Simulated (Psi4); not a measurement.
# Nuclear repulsion and electron count by hand

System: F$_{2}$S, triplet, at a GFN2-xTB geometry (a higher spin typed on purpose: for a closed-shell molecule this is an excited state). Level: PBE0/aug-cc-pVTZ in Psi4. Sums are taken with unrounded values, so a last digit can differ.

Coordinates (Å):

```
atom         x         y         z
----  --------  --------  --------
F1    -1.06283  -0.59373  -0.00095
S2    -0.09238   0.70771  -0.00878
F3     1.22706  -0.66442   0.01655
```

Q: Work out the nuclear repulsion energy and the numbers of alpha and beta electrons.

A: In atomic units each pair adds Z_i Z_j / r_ij, with r in bohr (1 bohr = 0.529177 Å).
| pair | r (Å) | r (bohr) | Z_i Z_j | term (Eh) |
|---|---|---|---|---|
| F1-S2 | 1.6234 | 3.0679 | 144 | 46.9382 |
| F1-F3 | 2.2910 | 4.3294 | 81 | 18.7091 |
| S2-F3 | 1.9038 | 3.5976 | 144 | 40.0268 |
The sum is 105.6741 Eh; Psi4 gives 105.6741 Eh. The atomic numbers add up to 34, so at charge +0 there are 34 electrons; multiplicity 3 means 2 unpaired, so 18 alpha and 16 beta.
